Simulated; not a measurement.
The numbers below are computed, except where a source is named.
All-electron atom: Cu IV in [Ar] 3d8.

Level of theory: non-relativistic Kohn-Sham, LDA (Slater exchange, Perdew-Wang correlation), spin-unpolarised, spherical densities, point nucleus (a radial shooting solver on a logarithmic mesh with Libxc functionals).

Energy parts (eV):
part                       energy
total                  -44496.438
kinetic                 44450.122
electron-nucleus      -105400.710
Hartree                 18167.841
exchange-correlation    -1713.691

Orbitals (lengths in bohr, moments of r in powers of bohr; r(max) is where P^2 peaks; r(90%) holds 90 % of the orbital's charge):
| orbital | occ. | eigenvalue (eV) | r(max) | r(90%) |
|---|---|---|---|---|
| 1s | 2 | -8776.009 | 0.03494 | 0.0943 |
| 2s | 2 | -1085.427 | 0.2001 | 0.370 |
| 2p | 6 | -958.5441 | 0.1595 | 0.340 |
| 3s | 2 | -156.4781 | 0.6206 | 1.07 |
| 3p | 6 | -116.7885 | 0.6199 | 1.14 |
| 3d | 8 | -49.5706 | 0.5832 | 1.45 |
| 4s | 0 | -34.1184 | 1.832 | 3.01 |
| 4p | 0 | -25.8667 | 2.079 | 3.49 |

The highest occupied level is 3d at -49.571 eV. Virial ratio -V/T = 2.00104.

Run time: the run behind this took 0.07 s of wall time on one thread (processor not recorded).
